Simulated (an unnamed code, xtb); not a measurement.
# Relative energy of two structures of CH4LiNaSi

Structure a: a singlet given by its coordinates. Structure b: a singlet given by its coordinates. Both are isolated molecules in the gas phase, relaxed with r2SCAN-D4/def2-SVP.

a (Å):

```xyz
8

C     0.1520   -1.2735    0.7956
Li   -3.6236   -0.1825    0.4379
Na   -1.5360    1.5541    2.6011
Si   -1.2700   -0.1000    0.1961
H    -0.5019    1.1137   -0.3252
H     0.9467   -0.7835    1.3797
H    -0.2488   -2.1045    1.3981
H     0.6355   -1.7209   -0.0918
```

Close contacts (Å): C1–Si4 1.94, Li2–Na3 3.47, Li2–Si4 2.37, Na3–Si4 2.93, C1–H6 1.10, C1–H7 1.10, C1–H8 1.11, Si4–H5 1.53.

b (Å):

```xyz
8

C    -0.4462   -1.1081    0.2102
Li    1.2989    1.1433   -2.0038
Na    1.2014    0.7919    0.9268
Si   -0.8365   -0.0709   -1.1737
H     2.3305    1.5117   -0.6669
H    -1.1811   -1.5673    0.8874
H    -2.3387    0.1425   -1.0580
H     0.5573   -1.5612    0.3179
```

Close contacts (Å): C1–Na3 2.61, C1–Si4 1.77, Li2–Na3 2.95, Li2–Si4 2.59, Na3–Si4 3.05, C1–H6 1.10, C1–H8 1.11, Li2–H5 1.73, Na3–H5 2.08, Si4–H7 1.52.

Q: Estimate E(b) − E(a) at the level CCSD(T)/def2-TZVP.

A: Too close to call at this level: CCSD(T)/def2-TZVP gives E(b) − E(a) = 0.00 kJ/mol.

Level by level:

| level | geometry | E(b) − E(a) (kJ/mol) | departure from the last row (kJ/mol) | job, with rough time for the two |
| --- | --- | --- | --- | --- |
| r2SCAN-D4/def2-SVP | r2SCAN-D4/def2-SVP | +2.34 | +2.34 | optimisation, 2.2 min |
| HF/def2-TZVP | r2SCAN-D4/def2-SVP | −12.84 | −12.84 | part of the CCSD(T) run |
| MP2/def2-TZVP | r2SCAN-D4/def2-SVP | −3.15 | −3.15 | part of the CCSD(T) run |
| CCSD(T)/def2-TZVP | r2SCAN-D4/def2-SVP | 0.00 |  | single point, 78 s |

The largest departure from CCSD(T)/def2-TZVP is that of HF/def2-TZVP, 12.84 kJ/mol. Levels run at GFN2-xTB geometries aren't shown.

With harmonic frequencies from r2SCAN-D4/def2-SVP (ideal gas, rigid rotor, one conformer each, 298.15 K, 1 atm): the zero-point term adds −15.11 kJ/mol; ΔH is −16.20 and ΔG −11.40 kJ/mol.

The correlated steps freeze 7 core orbitals; the last core shell of Li and Na is correlated, in a basis made for valence electrons. Programs: unnamed code; the last row on 1 thread of Arm Neoverse V2 on a shared host.
